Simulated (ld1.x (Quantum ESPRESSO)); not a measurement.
**BP86 PAW dataset for silver, scalar-relativistic all-electron reference.**

Input for ld1.x (Quantum ESPRESSO) 7.5:

```
&input
   title='Ag', zed=47., rel=1, dft='BP', iswitch=3,
   config='[Kr] 4d10 5s1 5p0',
   nld=3, rlderiv=2.05, eminld=-9.0, emaxld=5.0, deld=0.04
 /
 &inputp
   pseudotype=3, lpaw=.true., tm=.true., lloc=-1, rcloc=1.35,
   nlcc=.true., new_core_ps=.true., rcore=1.90,
   which_augfun='BESSEL', rmatch_augfun=1.10,
   file_pseudopw='Ag.UPF', file_wfcaegen='ae.wfc', file_wfcncgen='nc.wfc', file_beta='beta', file_chi='chi', file_wfcusgen='us.wfc'
 /
6
4S  1  0   2.00   0.00  1.40  1.80  0.0
5S  2  0   1.00   0.00  1.40  1.80  0.0
4P  2  1   6.00   0.00  1.70  1.90  0.0
5P  3  1   0.00   0.00  1.70  1.90  0.0
4D  3  2  10.00   0.00  1.75  1.85  0.0
4D  3  2   0.00   0.30  1.75  1.85  0.0
 &test
   configts(1)='4s2 4p6 4d10 5s1 5p0'
 /
```

Command:

```bash
ld1.x < Ag.in > Ag.out
```

Output (shortened: banner, matrices, multipoles, cross overlaps and the repeated all-electron block are left out):

```
Program LD1 v.7.5
     --------------------------- All-electron run ----------------------------

     Ag
     scalar relativistic calculation

     atomic number is 47.00
     dft =BP   lsd =0 sic =0 latt =0  beta=0.20 tr2=1.0E-14
     Exchange-correlation= BP
                           (   1   1   1   1   0   0   0)
     mesh =1237 r(mesh) =  99.46963 a.u. xmin = -7.00 dx = 0.01250
     1 Ry =  13.60569312 eV, c = 137.03599908

     n l     nl                  e(Ry)          e(Ha)          e(eV)
     1 0     1S 1( 2.00)     -1862.1340      -931.0670    -25335.6242
     2 0     2S 1( 2.00)      -274.1787      -137.0894     -3730.3917
     2 1     2P 1( 6.00)      -245.9331      -122.9665     -3346.0901
     3 0     3S 1( 2.00)       -50.2739       -25.1369      -684.0106
     3 1     3P 1( 6.00)       -40.9974       -20.4987      -557.7974
     4 0     4S 1( 2.00)        -6.9984        -3.4992       -95.2176
     4 1     4P 1( 6.00)        -4.3149        -2.1575       -58.7075
     3 2     3D 1(10.00)       -26.3677       -13.1839      -358.7513
     4 2     4D 1(10.00)        -0.5570        -0.2785        -7.5788
     5 0     5S 1( 1.00)        -0.3374        -0.1687        -4.5908
     5 1     5P 1( 0.00)        -0.0578        -0.0289        -0.7865

     final scf error:  4.7E-15 reached in  31 iterations

     Etot =  -10634.128460 Ry,   -5317.064230 Ha, -144684.688460 eV

     Ekin =   11047.753062 Ry,    5523.876531 Ha,  150312.337857 eV
     Encl =  -25702.358295 Ry,  -12851.179147 Ha, -349698.399497 eV
     Eh   =    4320.710228 Ry,    2160.355114 Ha,   58786.257440 eV
     Exc  =    -300.233455 Ry,    -150.116728 Ha,   -4084.884259 eV

     normalization and overlap integrals

     s(1S/1S) =  1.000000  <r> =   0.0311  <r2> =    0.0013  r(max) =   0.0202
     s(2S/2S) =  1.000000  <r> =   0.1349  <r2> =    0.0215  r(max) =   0.1136
     s(2P/2P) =  1.000000  <r> =   0.1177  <r2> =    0.0169  r(max) =   0.0907
     s(3S/3S) =  1.000000  <r> =   0.3685  <r2> =    0.1554  r(max) =   0.3328
     s(3P/3P) =  1.000000  <r> =   0.3676  <r2> =    0.1569  r(max) =   0.3246
     s(4S/4S) =  1.000000  <r> =   0.9115  <r2> =    0.9422  r(max) =   0.8186
     s(4P/4P) =  1.000000  <r> =   1.0006  <r2> =    1.1493  r(max) =   0.8714
     s(3D/3D) =  1.000000  <r> =   0.3458  <r2> =    0.1425  r(max) =   0.2725
     s(4D/4D) =  1.000000  <r> =   1.4197  <r2> =    2.5146  r(max) =   1.0381
     s(5S/5S) =  1.000000  <r> =   3.1275  <r2> =   11.3824  r(max) =   2.4902
     s(5P/5P) =  1.000000  <r> =   5.1864  <r2> =   33.2212  r(max) =   3.7149

     ------------------------ End of All-electron run ------------------------

     --------------------- Generating PAW atomic setup --------------------

      Generating local potential from pseudized AE potential:
      Matching radius rcloc =   1.3500

      Local pseudo, rcloc= 1.350 Estimated cut-off energy=    13.97 Ry

      Computing core charge for nlcc:

       r > 1.92 : true rho core
      Core charge pseudized with two Bessel functions
      Integrated core pseudo-charge :   0.00
      Wfc-us  4S rcutus= 1.822  Estimated cut-off energy=    17.45 Ry
      Wfc-us  5S rcutus= 1.822  Estimated cut-off energy=    35.51 Ry
      Wfc-us  4P rcutus= 1.915  Estimated cut-off energy=    23.98 Ry
      Wfc-us  5P rcutus= 1.915  Estimated cut-off energy=    44.89 Ry
      Wfc-us  4D rcutus= 1.868  Estimated cut-off energy=    33.53 Ry
      Wfc-us  4D rcutus= 1.868  Estimated cut-off energy=    42.96 Ry

     Required augmentation: BESSEL   radius:    1.100000
     Suggested rho cutoff for augmentation:  81.31 Ry

     Estimated PAW energy = -559.258794 Ryd

     ------------------- End of pseudopotential generation -------------------

     Computing logarithmic derivative in   2.05160
     Computing logarithmic derivative in   2.05160
     Computing the partial wave expansion
     R is outside the sphere for l=    0 j= 0.00
     R is outside the sphere for l=    0 j= 0.00
     R is outside the sphere for l=    1 j= 0.00
     R is outside the sphere for l=    1 j= 0.00
     R is outside the sphere for l=    2 j= 0.00
     R is outside the sphere for l=    2 j= 0.00

     ---------------------- Testing the pseudopotential ----------------------

     Ag
     scalar relativistic calculation

     atomic number is 47.00   valence charge is 19.00
     dft = SLA  PZ   B88  P86   lsd =0 sic =0 latt =0  beta=0.20 tr2=1.0E-14
     mesh =1237 r(mesh) =  99.46963 xmin = -7.00 dx = 0.01250

     n l     nl             e AE (Ry)        e PS (Ry)    De AE-PS (Ry)
     1 0     4S   1( 2.00)       -6.99836       -6.99833       -0.00003
     2 1     4P   1( 6.00)       -4.31492       -4.31489       -0.00003
     3 2     4D   1(10.00)       -0.55703       -0.55701       -0.00002
     2 0     5S   1( 1.00)       -0.33742       -0.33742        0.00000
     3 1     5P   1( 0.00)       -0.05781       -0.05781        0.00000

     eps = 4.0E-15  iter = 10

     Etot =  -10634.128460 Ry,   -5317.064230 Ha, -144684.688460 eV
     Etotps =  -559.258701 Ry,    -279.629350 Ha,   -7609.102256 eV

     Ekin =     393.152864 Ry,     196.576432 Ha,    5349.117217 eV
     Encl =    -909.854946 Ry,    -454.927473 Ha,  -12379.207178 eV
     Ehrt =     257.676959 Ry,     128.838480 Ha,    3505.873635 eV
     Ecxc =    -300.233578 Ry,    -150.116789 Ha,   -4084.885931 eV
     (Ecc =      -0.000274 Ry,      -0.000137 Ha,      -0.003729 eV)

     ---------------------- End of pseudopotential test ----------------------
```

The ghost test of this file was not conclusive. Its overlap operator is not positive definite in a basis up to 400 Ry (lowest eigenvalue p -0.53), so the file is unfit for use: the generalised eigenproblem breaks down once the basis is large enough, and its test numbers describe a broken file.

Generation and configuration tests took about 1.1 s on one core of a shared server CPU.

Transferability test of the new file with ld1.x, input:

```
&input
   title='Ag', zed=47., rel=1, dft='BP', iswitch=2,
   config='[Kr] 4d10 5s1 5p0'
 /
 &test
   file_pseudo='Ag.UPF', nconf=8,
   configts(1)='4s2 4p6 4d10 5s1 5p0',
   configts(2)='4s2 4p6 4d10 5s0 5p0',
   configts(3)='4s2 4p6 4d9 5s0 5p0',
   configts(4)='4s2 4p6 4d8 5s0 5p0',
   configts(5)='4s2 4p6 4d9 5s1 5p0',
   configts(6)='4s2 4p6 4d9 5s1 5p1',
   configts(7)='4s1 4p6 4d10 5s1 5p0',
   configts(8)='4s2 4p5 4d10 5s1 5p0'
 /
```

```bash
ld1.x < Ag.test.in > Ag.test.out
```

Pseudopotential blocks of its output, shortened (energy terms left out):

```
     ---------------------- Testing the pseudopotential ----------------------

     n l     nl             e AE (Ry)        e PS (Ry)    De AE-PS (Ry)
     1 0     4S   1( 2.00)       -6.99836       -6.99833       -0.00003
     2 1     4P   1( 6.00)       -4.31492       -4.31489       -0.00003
     3 2     4D   1(10.00)       -0.55703       -0.55701       -0.00002
     2 0     5S   1( 1.00)       -0.33742       -0.33742        0.00000
     3 1     5P   1( 0.00)       -0.05781       -0.05781        0.00000

     eps = 3.1E-15  iter = 12

     Etot =  -10634.128460 Ry,   -5317.064230 Ha, -144684.688460 eV
     Etotps =  -559.258701 Ry,    -279.629350 Ha,   -7609.102259 eV

     ---------------------- End of pseudopotential test ----------------------

          ---------------------- Testing the pseudopotential ----------------------

     n l     nl             e AE (Ry)        e PS (Ry)    De AE-PS (Ry)
     1 0     4S   1( 2.00)       -7.60045       -7.60395        0.00351
     2 1     4P   1( 6.00)       -4.91959       -4.92215        0.00256
     3 2     4D   1(10.00)       -1.15782       -1.15871        0.00090
     2 0     5S   1( 0.00)       -0.83316       -0.83276       -0.00040
     3 1     5P   1( 0.00)       -0.45484       -0.45473       -0.00011

     eps = 2.8E-15  iter = 32

     Etot =  -10633.547755 Ry,   -5316.773877 Ha, -144676.787557 eV
     Etotps =  -558.678050 Ry,    -279.339025 Ha,   -7601.202098 eV
     dEtot_ae =       0.580706 Ry
     dEtot_ps =       0.580651 Ry,   Delta E=       0.000055 Ry

     ---------------------- End of pseudopotential test ----------------------
```

The test run then stopped with an error in new_paw_hamiltonian: “negative rho”.
